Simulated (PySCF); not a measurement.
Compound: [Ag(edt)(OH)2]2-, C2H4AgO2S2 (charge -2 and doublet state).
Structure used (PBE0-D3(BJ)/def2-SVP), in Å, numbered top down from 1:
```
atom  x, y, z in Å
Ag1   -0.4639   -0.9459   -0.0509
S2     1.7606   -0.3092    0.9448
C3     1.8515    1.3568    0.4280
C4     0.9434    2.0302   -0.3235
S5    -0.5482    1.3978   -0.9753
H6     2.7472    1.9125    0.7562
H7     1.1622    3.0863   -0.5583
O8    -2.3656   -1.6501   -0.9059
H9    -2.9231   -1.0795   -0.3606
O10   -0.6669   -2.8941    0.7800
H11   -1.4971   -2.9049    0.2655
```

Method: PBE0-D3(BJ)/def2-SVP geometry optimisation, gas phase, def2 core potentials past Kr (PySCF 2.14.0).

Take the most abundant isotopes and a rigid rotor. The values belong to one conformer.

Q: Give the principal moments of inertia and the rotational constants in GHz.

A: Ia = 266.79, Ib = 510.01, Ic = 774.41 u·Å²; 505379 MHz·u·Å²/I gives 1894, 990.9 and 652.6 MHz, that is A = 1.8943, B = 0.9909, C = 0.6526 GHz.

Q: What kind of rotor is it?

A: An asymmetric top. Ray's parameter κ = (2B − A − C)/(A − C) = -0.455; −1 is the prolate and +1 the oblate limit.

Q: What does the inertial defect say?

A: Not planar: Δ = Ic − Ia − Ib = -2.39 u·Å². For a rigid frame Δ = −2 Σ m c², so Σ m c² = 1.19 u·Å² lies off the ab plane: 0.71 from hydrogen and 0.49 from heavier atoms. The atom farthest from that plane is 0.83 Å away.

Q: List the rotational levels J(Ka,Kc) to J = 2 (MHz).

A: Above 0(0,0):
J = 1: 1(0,1) 1644, 1(1,1) 2547, 1(1,0) 2885
J = 2: 2(0,2) 4852, 2(1,2) 5496, 2(1,1) 6511, 2(2,1) 9221, 2(2,0) 9299
The levels of one J sum to (2J + 1)J(J + 1)(A + B + C)/3.

Q: Which lines would a microwave search look for?

A: The dipole components (about the centre of mass, as the species is charged) are |μa| = 1.38 D, |μb| = 1.12 D, |μc| = 0.86 D. Intensities carry the squares of the components, which stand as 1.00 : 0.66 : 0.38 (a : b : c). Some lines, for components of 0.1 D or more:

| type | branch | J(Ka,Kc) | MHz | lower level (cm⁻¹) |
| --- | --- | --- | --- | --- |
| c | Q | 2(1,2) ← 2(0,2) | 644 | 0.162 |
| b | R | 3(1,2) ← 2(2,1) | 2672 | 0.308 |
| c | R | 1(1,0) ← 0(0,0) | 2885 | 0.000 |
| b | R | 3(0,3) ← 2(1,2) | 3997 | 0.183 |
| b | Q | 3(2,2) ← 3(1,3) | 4277 | 0.329 |
| c | R | 2(1,1) ← 1(0,1) | 4867 | 0.055 |
| b | Q | 3(3,0) ← 3(2,1) | 5050 | 0.484 |
| a | R | 3(2,1) ← 2(2,0) | 5221 | 0.310 |
| a | R | 3(1,2) ← 2(1,1) | 5382 | 0.217 |
| c | R | 3(3,1) ← 2(2,1) | 10338 | 0.308 |

For this open shell read J as N, the rotation without spin; fine and hyperfine splittings come on top. Not checked by PBE0-D3(BJ)/def2-SVP frequencies. ⟨S²⟩ = 0.757 (exact for a doublet: 0.75). Whether so highly charged an anion holds all its electrons in the gas phase wasn't checked; a finite basis holds them in any case. No counter-ion or solvent screens the charge of this multiply charged ion. Zero-point vibration and centrifugal distortion are left out.

Time: 9.3 min. Hardware: one thread, Arm Neoverse V1, no GPU, on a shared host. This is the geometry optimisation.

Neither the SCF state along the optimisation nor the shape of the open-shell metal species was proved the lowest: other solutions of the same spin, or a structure of lower symmetry, can lie below.
